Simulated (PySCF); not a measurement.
# Magnetic susceptibility: `C=C/N=c1/ccc1=O`, C$_{6}$H$_{5}$NO

Geometry:
| atom | x (Å) | y (Å) | z (Å) |
| --- | --- | --- | --- |
| C1 | 2.279 | -0.563 | -0.408 |
| C2 | 1.491 | 0.106 | -1.244 |
| N3 | 0.121 | 0.041 | -1.277 |
| C4 | -0.646 | 0.114 | -0.283 |
| C5 | -2.103 | -0.011 | -0.143 |
| C6 | -2.101 | 0.233 | 1.188 |
| C7 | -0.618 | 0.406 | 1.226 |
| O8 | 0.199 | 0.666 | 2.058 |
| H9 | 1.873 | -1.168 | 0.385 |
| H10 | 3.347 | -0.552 | -0.521 |
| H11 | 1.894 | 0.670 | -2.076 |
| H12 | -2.873 | -0.225 | -0.860 |
| H13 | -2.867 | 0.284 | 1.938 |

Theory: GIAO HF/pcSseg-1 magnetisability, rotational g tensor and spin-rotation constants, non-relativistic, gas phase in PySCF. Geometry: GFN2-xTB.

(1) How diamagnetic is it, and how anisotropic?

(2) Split it along the inertial axes a, b, c into diamagnetic and paramagnetic parts about the centre of mass, with the quadrupole moment.

(3) And the rotational g tensor?

Results:

(1) Isotropic -778 × 10⁻³⁰ J/T², or -46.9 × 10⁻⁶ cm³/mol; principal values -1085, -637, -613 × 10⁻³⁰ J/T², anisotropy 460 × 10⁻³⁰ J/T² (root of half the summed squared differences of the principal values). The susceptibility is in cgs units.

(2) 
| axis | χ (10⁻⁶ cm³/mol) | diamagnetic (10⁻⁶ cm³/mol) | paramagnetic (10⁻⁶ cm³/mol) | summed x² of all electrons (Å²) | quadrupole Θ (D Å) |
| --- | --- | --- | --- | --- | --- |
| a | -38.1 | -379.3 | 341.2 | 166.1 | +12.20 |
| b | -38.3 | -770.2 | 731.8 | 74.0 | -10.85 |
| c | -64.2 | -1018.8 | 954.6 | 15.4 | -1.35 |

Anisotropies 2χaa − χbb − χcc = +26.4 and 2χbb − χaa − χcc = +25.6 × 10⁻⁶ cm³/mol. Θ is traceless in Buckingham's convention.

(3) 
```
axis  rotational constant (GHz)        g  nuclear part  electronic part
   a                     4.0040  -0.0943        0.5475          -0.6418
   b                     1.7494  -0.0298        0.5716          -0.6015
   c                     1.2695  -0.0095        0.5598          -0.5693
```
Asymmetric top; isotopes 12C, 1H, 14N, 16O; no vibrational averaging.

The PySCF run behind this (13 atoms in its input) needed 10 s of wall time on one thread of Arm Neoverse V1, with a peak memory of 0.78 GiB. The host was shared with other jobs.
